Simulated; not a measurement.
Values are calculated unless marked as measured or tabulated.
Species: neutral radium. Configuration: [Xe] 4f14 5d10 6s1.5 6p6 7s2 7p0.5 (fractional occupations, a model configuration). Code: a radial shooting solver on a logarithmic mesh with Libxc functionals. Model: Dirac Kohn-Sham, PBE, spin-unpolarised, spherical densities, finite nucleus; open shells fill j = l - 1/2 first; Fermi nuclear charge, rms radius 5.7211 fm.

Normalised radial functions P(r) = r R(r) (large component), r in bohr:

```
   r/bohr * 6s1/2, o 7s1/2 (the largest magnitude, 0.933, reaches the edge; | marks zero, & curves that meet)
0.0006727                             o*
0.0009413                             |&
 0.001317                             |o*
 0.001829                             |o*
 0.002559                             |o *
 0.003581                             |o *
 0.005011                             |o *
 0.007011                             |o *
 0.009811                             |o *
  0.01362                             o*
  0.01906                            *o
  0.02667                          * o|
  0.03732                        *  o |
  0.05222                         *  o|
  0.07308                             o*
   0.1023                             | o    *
    0.142                             | o  *
   0.1986                         *  o|
    0.278                   *      o  |
    0.389                             &
   0.5443                             |    o        *
   0.7617                             | o     *
    1.057              *         o    |
     1.48  *                   o      |
     2.07         *                   | o
    2.897                     *       |           o
    4.054                            *|               o
    5.673                             *          o
    7.876                             *    o
    11.02                             *o
    15.42                             &
    21.58                             &
```

6s1/2: eigenvalue -37.366 eV, 5 radial nodes at r = 0.0167, 0.0679, 0.175, 0.387, 0.859 bohr, <r> = 1.66 bohr, 90 % of the charge inside 2.37 bohr. 7s1/2: eigenvalue -4.046 eV, 6 radial nodes at r = 0.0167, 0.0679, 0.174, 0.385, 0.836, 1.98 bohr, <r> = 4.48 bohr, 90 % of the charge inside 6.51 bohr.

Timing: the run behind this needed 0.25 s on one thread (processor not recorded).
